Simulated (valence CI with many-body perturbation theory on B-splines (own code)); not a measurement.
The numbers below are computed, except where a source is named.
# Level structure of No³⁷⁺

Level of theory: valence CI with perturbative core correlation (CI+MBPT): five valence electrons over a frozen Dirac-Fock core [Kr] 4d10 4f14, radial functions for each j: 9 s, 9 p, 8 d, 6 f, 3 g, 1 h, with the one-electron correlation potential Σ1 (screened to all orders), the two-electron term Σ2, the three-electron term Σ3, Breit, model QED; selected single and double excitations, second order for the rest, scaled by the run's own slope (own B-spline code, finite nucleus).

No measured spectrum was set against this ion. As an estimate, large intervals hold to a few tenths of a per cent, small ones and those within an open d or f shell to about a per cent. The list stops below the first excitations out of the core.

Levels 1 to 9 of 9, with energies above the lowest level, (5s^2 5p1/2^2 5p3/2) J=3/2. "Leading %" is the weight of the configuration and term that name the level; weights of strongly mixed levels are sums over their largest components and can fall short, so below about 35 % the name and the second component can differ from the true leading terms, or belong to a minority configuration. In the jj column 3d3/2^4 stands for four electrons in 3d with j = 3/2.

```csv
No.,Configuration,Term,J,E (eV),Leading %,Leading jj,g
1,5s2 5p3,2P°,3/2,0.00,48,5s^2 5p1/2^2 5p3/2 (100 %),1.346
2,5s2 5p3,4S°,3/2,135.82,55,5s^2 5p1/2 5p3/2^2 (99 %),1.463
3,5s2 5p2 5d,2D,3/2,136.41,41,5s^2 5p1/2^2 5d3/2 (99 %),0.789
4,5s2 5p3,2D°,5/2,139.71,99,5s^2 5p1/2 5p3/2^2 (99 %),1.196
5,5s2 5p3,2P°,1/2,144.86,99,5s^2 5p1/2 5p3/2^2 (99 %),0.660
6,5s2 5p2 5d,2D,5/2,166.21,34,5s^2 5p1/2^2 5d5/2 (98 %),1.204
7,5s 5p4,4P,5/2,225.07,68,5s 5p1/2^2 5p3/2^2 (96 %),1.471
8,5s 5p4,2S,1/2,236.14,62,5s 5p1/2^2 5p3/2^2 (96 %),2.052
9,5s 5p4,2P,3/2,237.09,46,5s 5p1/2^2 5p3/2^2 (93 %),1.185
```

The ionisation energy to 5s2 5p2 3P_0 of the next ion comes out as 1339.1 eV (NIST: 1350 ± 70 eV (theoretical)). All 9 levels together are meant to be complete up to 267.49 eV.

Run time: the run behind this needed 92 s of wall time on one thread of Arm Neoverse V2. The host was shared with other jobs, which can slow a run.
